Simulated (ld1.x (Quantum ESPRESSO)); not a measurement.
**Logarithmic derivatives: francium (Fr), PAW**

* Element: francium (Fr)
* Generator: ld1.x (Quantum ESPRESSO) 7.5
* Type: PAW
* Functional: LDA (PZ)
* Relativity: scalar-relativistic
* Frozen core: [Xe] 4f14 5d10
* Valence charge: 9
* Reference configuration: 6s2 6p6 6d0 7s1 7p0
* Partial waves: 6s (bound): rcut 2.25, rcutus 2.75 bohr; 7s (bound): rcut 2.25, rcutus 2.75 bohr; 6p (bound): rcut 3.35, rcutus 3.75 bohr; 7p (bound, empty): rcut 3.35, rcutus 3.75 bohr; 6d (bound, empty): rcut 3.80, rcutus 4.70 bohr; 6d channel at 3.6 Ry: rcut 3.80, rcutus 4.70 bohr
* Local potential: all-electron potential smoothed inside 2.45 bohr (lloc = -1)
* Core correction: Bessel-smoothed model core inside 2.80 bohr
* Augmentation charge: BESSEL, radius 1.80 bohr

The phase is arctan(r·u′/u) with u = r·R(r), unwrapped; energies in Ry, scanned from -4 to 5 Ry. A pole is an energy at which the radial function vanishes at the test radius. The pseudo phase is shifted by a multiple of π to meet the all-electron one at the reference energy, and phase errors are pseudo minus all-electron; the curves can meet again beyond the range given. Levels narrower than the energy grid can be missing from the lists of poles.

Q: For each channel, where are the poles, and over which energies does the pseudopotential scatter like the atom?

A:

| channel | radius (bohr) | reference energy (Ry) | poles, all-electron | poles, pseudo | unbroken range about the reference energy with phases within 0.05 rad | phase error 1 Ry above the reference energy (rad) |
| --- | --- | --- | --- | --- | --- | --- |
| s | 5.09 | -0.17 | 0.34, 2.73 | 0.34, 2.79 | below 1.3 | +0.001 |
| p | 5.09 | -0.05 | -0.89, 0.95, 3.57 | -0.89, 0.83, 2.93 | -1.6 to 1.0 | -0.046 |
| d | 5.09 | -0.02 | 0.28, 2.05, 4.94 | 0.27, 1.82, 4.32 | below 0.5 | -1.123 |

The ghost test of this file was not conclusive. Its overlap operator is not positive definite in a basis up to 400 Ry (lowest eigenvalue p -0.29), so the file is unfit for use: the generalised eigenproblem breaks down once the basis is large enough, and its test numbers describe a broken file.

Phases in the s channel:

```csv
E (Ry),all-electron,pseudo
-4.00,1.469,1.469
-3.52,1.461,1.461
-3.04,1.452,1.452
-2.56,1.439,1.439
-2.08,1.433,1.433
-1.60,1.398,1.398
-1.12,1.351,1.351
-0.64,1.221,1.221
-0.16,-0.525,-0.525
0.32,-1.562,-1.562
0.80,-1.744,-1.742
1.28,-2.387,-2.356
1.76,-4.449,-4.435
2.24,-4.639,-4.633
2.72,-4.711,-4.705
3.20,-4.767,-4.757
3.68,-4.849,-4.821
4.16,-5.194,-4.985
4.64,-7.523,-7.088
```

Run time: the calculation behind this took 1.4 s on one thread (processor not recorded).
